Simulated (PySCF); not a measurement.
PBE0-D3(BJ)/def2-SVP geometry optimisation, IEF-PCM water with PySCF 2.14 and geomeTRIC: [Fe(NCS)4]2-, charge -2, multiplicity 5. Start (model start, shaken):

```
13

Fe    0.0000    0.0045   -0.0041
N     1.1644    1.1710    1.1629
C     1.8542    1.8734    1.8459
S     2.7851    2.8017    2.7997
N    -1.1762   -1.1918    1.1774
C    -1.8429   -1.8735    1.8464
S    -2.8229   -2.8137    2.7668
N    -1.1813    1.1588   -1.1737
C    -1.8509    1.8505   -1.8910
S    -2.8025    2.7936   -2.7927
N     1.1548   -1.1850   -1.1925
C     1.8412   -1.8374   -1.8654
S     2.7939   -2.7811   -2.8031
```

```json
{"step": "0", "E − E(start) / kcal mol⁻¹": "0.00", "largest force / Eh bohr⁻¹": "0.03044"}
{"step": "1", "E − E(start) / kcal mol⁻¹": "-2.48", "largest force / Eh bohr⁻¹": "0.00574"}
{"step": "2", "E − E(start) / kcal mol⁻¹": "-2.64", "largest force / Eh bohr⁻¹": "0.00138"}
{"step": "3", "E − E(start) / kcal mol⁻¹": "-2.67", "largest force / Eh bohr⁻¹": "0.00100"}
{"step": "4", "E − E(start) / kcal mol⁻¹": "-2.70", "largest force / Eh bohr⁻¹": "0.00099"}
{"step": "5", "E − E(start) / kcal mol⁻¹": "-2.71", "largest force / Eh bohr⁻¹": "0.00056"}
{"step": "6", "E − E(start) / kcal mol⁻¹": "-2.72", "largest force / Eh bohr⁻¹": "0.00026"}
```

The optimisation met its thresholds. End point:

```
13

Fe   -0.0121   -0.0115   -0.0069
N     1.1144    1.1991    1.1241
C     1.7729    1.9233    1.7855
S     2.6774    2.9141    2.6928
N    -1.1362   -1.2219    1.1247
C    -1.7967   -1.9408    1.7897
S    -2.7019   -2.9244    2.7039
N    -1.1406    1.2031   -1.1316
C    -1.7920    1.9269   -1.8005
S    -2.6854    2.9155   -2.7209
N     1.1164   -1.2123   -1.1441
C     1.7890   -1.9176   -1.8116
S     2.7117   -2.8823   -2.7284
```

Metal–donor distances, start → end: N2 2.020 → 2.003 Å, N5 2.052 → 2.002 Å, N8 2.024 → 2.004 Å, N11 2.040 → 2.002 Å.

No frequencies were computed, so the end point may be a saddle point.

The job took 14 min on one thread of Arm Neoverse V1 (shared host), with 215 basis functions and a peak of 1.7 GiB, launched as `OMP_NUM_THREADS=1 python lf_run.py task.json out`.
